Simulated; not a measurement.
Values are calculated unless marked as measured or tabulated.
All-electron atom: the radon ion Rn55+ in [Ar] 3d10 4s2 4p1.

Level of theory: non-relativistic Kohn-Sham, LDA (Slater exchange, Perdew-Wang correlation), spin-unpolarised, spherical densities, point nucleus; relativity is left out, which matters for an element this heavy (a radial shooting solver on a logarithmic mesh with Libxc functionals).

Energy parts (eV):
total: -530370.77
kinetic: 530285.37
electron-nucleus: -1146077.51
Hartree: 92477.82
exchange-correlation: -7056.45

Orbitals (lengths in bohr, moments of r in powers of bohr):
| orbital | occ. | eigenvalue (eV) | <r> |
|---|---|---|---|
| 1s | 2 | -90321.35 | 0.01760 |
| 2s | 2 | -17935.71 | 0.07370 |
| 2p | 6 | -17431.19 | 0.06218 |
| 3s | 2 | -6518.134 | 0.1808 |
| 3p | 6 | -6284.182 | 0.1714 |
| 3d | 10 | -5856.677 | 0.1485 |
| 4s | 2 | -3303.886 | 0.3466 |
| 4p | 1 | -3199.437 | 0.3410 |

The highest occupied level is 4p at -3199.4 eV. Virial ratio -V/T = 2.00016.

The calculation behind this took 0.06 s of wall time on one thread (processor not recorded).
